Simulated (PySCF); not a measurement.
Species: Ga(CO)Cl3, CCl₃GaO.
SMILES: `[O+]#[C-]->[Ga]([Cl])([Cl])[Cl]`

The closed-shell ground state was solved at several levels (PySCF, density fitting, gas phase). Isolated species at its PBE0-D3(BJ)/def2-SVP geometry, gas phase. Relativistic effects, spin–orbit coupling among them, are left out although an element past zinc is present.

```
                          level  basis functions  HOMO (eV)  LUMO (eV)  gap (eV)  dipole (D)
            CAM-B3LYP/def2-SVPD              162     -10.54      -1.63      8.91        2.98
B3LYP/pcSseg-1 (pcSseg-2 on Ga)              169      -8.86      -3.01      5.85        2.88
 PBE0/pcSseg-1 (pcSseg-2 on Ga)              169      -9.18      -2.76      6.42        2.93
```

Problem. What might PBE/pcSseg-1 (pcSseg-2 on Ga) (169 basis functions) give for the same quantities?

Solution. HOMO -7.72 eV, LUMO -3.84 eV, gap 3.88 eV, dipole 2.88 D.

Problem. Over all these levels, which gives the widest orbital gap and which the narrowest?

Solution. CAM-B3LYP/def2-SVPD (range-separated hybrid) has the widest, 8.91 eV, and PBE/pcSseg-1 (pcSseg-2 on Ga) (GGA) the narrowest, 3.88 eV. Functional and basis both differ between the two, so the spread mixes both effects.

Problem. In the pcSseg-1 (pcSseg-2 on Ga) basis, how does the gap go with the fixed share of exact exchange?

Solution. PBE (0 %) 3.88 eV; B3LYP (20 %) 5.85 eV; PBE0 (25 %) 6.42 eV. Each rise in the share widens the gap here.

Problem. How far do the dipole and the HOMO energy spread over the levels?

Solution. The dipole runs from 2.88 to 2.98 D (mean 2.92 D) and the HOMO from -10.54 to -7.72 eV.

Wall times with 6 atoms in the input: B3LYP/pcSseg-1 Ga:pcSseg-2 NMR shielding, 22 s; PBE/pcSseg-1 Ga:pcSseg-2 NMR shielding, 30 s; PBE0/pcSseg-1 Ga:pcSseg-2 NMR shielding, 34 s; TDDFT CAM-B3LYP/def2-SVPD, 3.2 min. They ran on one thread of Intel Xeon Platinum 8259CL. This isn't a like-for-like benchmark. The hosts were shared, so the times are rough.
